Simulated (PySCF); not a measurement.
Si(Cl)(F)2(NCO) (CClF2NOSi), SMILES [Si](N=C=O)(F)(F)Cl.

Geometry optimised at B3LYP-D3(BJ)/def2-SVP. The structure was generated by enumeration, and PubChem lists no compound with its InChIKey, so it may never have been made. One conformer was computed; it need not be the lowest.

Two levels are set side by side: PBE/def2-TZVP (PySCF) and B3LYP/def2-TZVP (PySCF). Same geometry, gas phase. Differences are taken from unrounded values.

| quantity | PBE |
|---|---|
| orbital gap (eV) | 6.94 |
| highest occupied level (eV) | -8.18 |
| lowest empty level (eV) | -1.24 |
| dipole moment (D) | 0.54 |
| mean polarisability (bohr³) | 53.7 |

Task: These are the PBE values. What does B3LYP give? (The exact figures need the calculation; the answer reports its results.)

Result: 
| quantity | B3LYP | PBE minus B3LYP |
|---|---|---|
| orbital gap (eV) | 8.91 | -1.96 |
| highest occupied level (eV) | -9.37 | 1.19 |
| lowest empty level (eV) | -0.47 | -0.77 |
| dipole moment (D) | 0.59 | -0.05 |
| mean polarisability (bohr³) | 51.6 | 2.1 |

PBE's occupied levels lie high since its potential decays too fast outside the molecule; exact exchange lowers them and widens the gap. PBE's more diffuse valence density responds more strongly to a field. Differences between two approximate levels are no errors against the true value.

Rough cost on one machine, each run with all the roots and properties that it gave: B3LYP against PBE within a factor of 2.
